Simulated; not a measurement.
## Nudged elastic band run: HfSi$_{16}$H$_{4}$Cl$_{4}$

input.yaml

```yaml
crystal:
  lattice:
    - [7.67918, 0.0, 0.0]
    - [3.83959, 6.650365, 0.0]
    - [0.0, 0.0, 19.418765]
  atoms:
    - { symbol: H, position: [0.1666667, 0.1666667, 0.0514966] }
    - { symbol: H, position: [0.6666667, 0.1666667, 0.0514966] }
    - { symbol: H, position: [0.1666667, 0.6666667, 0.0514966] }
    - { symbol: H, position: [0.6666667, 0.6666667, 0.0514966] }
    - { symbol: Si, position: [0.1666667, 0.1666667, 0.1287415] }
    - { symbol: Si, position: [0.6666667, 0.1666667, 0.1287415] }
    - { symbol: Si, position: [0.1666667, 0.6666667, 0.1287415] }
    - { symbol: Si, position: [0.6666667, 0.6666667, 0.1287415] }
    - { symbol: Si, position: [-0.16636109, 0.33266816, 0.16189196] }
    - { symbol: Si, position: [0.33388675, 0.33226389, 0.17347887] }
    - { symbol: Si, position: [-0.16548918, 0.83408852, 0.16775193] }
    - { symbol: Si, position: [0.33143673, 0.83407014, 0.16759029] }
    - { symbol: Si, position: [-0.1755597, 0.35084816, 0.27889077] }
    - { symbol: Si, position: [0.32901011, 0.34201689, 0.299305] }
    - { symbol: Si, position: [-0.15875657, 0.82203776, 0.28906987] }
    - { symbol: Si, position: [0.33642145, 0.82239234, 0.2887907] }
    - { symbol: Si, position: [-0.00893222, 0.01780623, 0.31692537] }
    - { symbol: Si, position: [0.50421878, -0.00865126, 0.32310732] }
    - { symbol: Si, position: [-0.0116108, 0.49749493, 0.3374703] }
    - { symbol: Si, position: [0.51359556, 0.49833292, 0.33741815] }
    - { symbol: Hf, position: [0.75260046, 0.49466585, 0.45014547] }
    - { symbol: Cl, position: [0.5527495, 0.89287926, 0.43553103] }
    - { symbol: Cl, position: [0.95003677, 0.10182944, 0.43149794] }
    - { symbol: Cl, position: [0.98511239, 0.50172032, 0.52658416] }
    - { symbol: Cl, position: [0.51826058, 0.48997738, 0.52629158] }
basis:
  ecutwfc: 420.0
kpoints:
  mp_grid: { grid: [2, 2, 1] }
hamiltonian:
  xc: pbe
  dispersion: d3bj
  pseudopotentials: { kind: paw, paw: { folder: soft_1 } }
scf:
  occupations: { method: fermi_dirac, width: 0.02 }
  lower_state_search: "off"
neb:
  images: 5
  f_tol: 0.05
  initial_path: idpp
  max_iterations: 39
  optimiser: fire
  constraints: [{ sites: [0, 1, 2, 3, 4, 5, 6, 7] }]
  final_atoms:
    - { symbol: H, position: [0.16666666, 0.16666666, 0.05149658] }
    - { symbol: H, position: [0.66666664, 0.16666666, 0.05149658] }
    - { symbol: H, position: [0.16666666, 0.66666663, 0.05149658] }
    - { symbol: H, position: [0.66666664, 0.66666663, 0.05149658] }
    - { symbol: Si, position: [0.16666666, 0.16666666, 0.12874145] }
    - { symbol: Si, position: [0.66666664, 0.16666666, 0.12874145] }
    - { symbol: Si, position: [0.16666666, 0.66666663, 0.12874145] }
    - { symbol: Si, position: [0.66666664, 0.66666663, 0.12874145] }
    - { symbol: Si, position: [-0.16774346, 0.33387513, 0.17350268] }
    - { symbol: Si, position: [0.33407564, 0.33144054, 0.16771757] }
    - { symbol: Si, position: [-0.16735926, 0.83369099, 0.1618847] }
    - { symbol: Si, position: [0.33410396, 0.83447641, 0.16759913] }
    - { symbol: Si, position: [-0.15778193, 0.32888128, 0.29934691] }
    - { symbol: Si, position: [0.32191533, 0.33714999, 0.28903126] }
    - { symbol: Si, position: [-0.1493158, 0.82486924, 0.27891952] }
    - { symbol: Si, position: [0.32244625, 0.84125164, 0.28881519] }
    - { symbol: Si, position: [-0.00159356, -0.0119955, 0.33743806] }
    - { symbol: Si, position: [0.51754299, -0.00840515, 0.31680747] }
    - { symbol: Si, position: [-0.00249469, 0.51427448, 0.33754468] }
    - { symbol: Si, position: [0.49157661, 0.50449038, 0.32309454] }
    - { symbol: Hf, position: [0.99406267, 0.75325828, 0.45045387] }
    - { symbol: Cl, position: [1.60174796, -0.05112381, 0.43159266] }
    - { symbol: Cl, position: [1.00055479, 0.51354336, 0.5268132] }
    - { symbol: Cl, position: [1.3923399, 0.55447724, 0.43528959] }
    - { symbol: Cl, position: [0.99311439, 0.99093618, 0.52646764] }
  order_check: true
```

Run as:

```bash
$ dft run input.yaml --threads 2 --pin off --max-ram 5120MiB --backend cpu --events-out ev --progress --plain --runs-dir out
```

Output, in part (warnings, iteration lines):

```
NEB end point (image 0): max|allowed force component| = 2.196e-2 eV/Å (the criterion of neb.relax_end_points is 1.000e-2)
NEB end point (image 6): max|allowed force component| = 1.067e-2 eV/Å (the criterion of neb.relax_end_points is 1.000e-2)
WARN: dispersion: an atom stands within reach of a switch of its C6 between two reference coordination numbers of its element: through that C6 alone, e_disp changes by 0.025 eV or more while the distances to its neighbours run over a stretch of 0.05 Å that contains this geometry (sites counted from …
NEB iter   1: max|band force component| = 3.401e0 eV/Å  barrier→ = 7.1508 eV  barrier← = 7.1509 eV  Δτ_max = 0.0718 Å  (98 SCF iters)
NEB iter   2: max|band force component| = 3.182e0 eV/Å  barrier→ = 6.5312 eV  barrier← = 6.5313 eV  Δτ_max = 0.1398 Å  (49 SCF iters)
NEB iter   3: max|band force component| = 2.868e0 eV/Å  barrier→ = 5.5498 eV  barrier← = 5.5499 eV  Δτ_max = 0.1881 Å  (55 SCF iters)
NEB iter   4: max|band force component| = 2.187e0 eV/Å  barrier→ = 4.9256 eV  barrier← = 4.9257 eV  Δτ_max = 0.0425 Å  (54 SCF iters)
NEB iter   5: max|band force component| = 1.826e0 eV/Å  barrier→ = 4.7423 eV  barrier← = 4.7424 eV  Δτ_max = 0.0831 Å  (43 SCF iters)
NEB iter   6: max|band force component| = 1.602e0 eV/Å  barrier→ = 4.4854 eV  barrier← = 4.4855 eV  Δτ_max = 0.1165 Å  (47 SCF iters)
NEB iter   7: max|band force component| = 1.612e0 eV/Å  barrier→ = 4.2101 eV  barrier← = 4.2102 eV  Δτ_max = 0.1270 Å  (47 SCF iters)
NEB iter   8: max|band force component| = 2.201e0 eV/Å  barrier→ = 3.9062 eV  barrier← = 3.9063 eV  Δτ_max = 0.1317 Å  (49 SCF iters)
[... lines left out ...]
Error: NEB band did not converge after 39 iterations: max|band force component| = 1.53e-1 eV/Å (threshold 5.0e-2); raise `neb.max_iterations` in a new run, which can start from the last band evaluated (`neb.initial_path`, with `crystal.atoms` and `neb.final_atoms` set to its first and last images), …
```

The run ended unconverged. The band didn't meet its force threshold, so its energies are provisional: the largest band force was still 0.15 eV/Å, and over the last iterations the top moved between 1.44 and 1.48 eV. Neighbouring images lie up to 3.1 Å apart, so the band is torn or far too coarse. Limits of this set-up: coarse k mesh, thin slab, slab without dipole correction.

Final band (atoms are numbered from 1 in the order of the input):

| image | path coordinate (Å) | energy (eV) | Si17–Cl23 (Å) | Si20–Hf21 (Å) | Si17–Hf21 (Å) |
| --- | --- | --- | --- | --- | --- |
| 0 | 0.00 | 0.00 | 2.29 | 2.85 | 4.09 |
| 1 | 3.11 | 1.20 | 2.80 | 3.83 | 4.69 |
| 2 | 6.21 | 1.41 | 3.47 | 4.89 | 5.07 |
| 3 | 9.27 | 1.44 | 3.99 | 5.03 | 4.94 |
| 4 | 12.40 | 1.26 | 3.51 | 4.92 | 4.54 |
| 5 | 15.53 | 0.60 | 4.35 | 5.04 | 3.47 |
| 6 | 18.65 | 0.00 | 5.17 | 4.13 | 2.85 |

Time of the run: 45 min on 2 threads of Arm Neoverse V1, with other jobs on the host, peak memory 2.5 GiB.
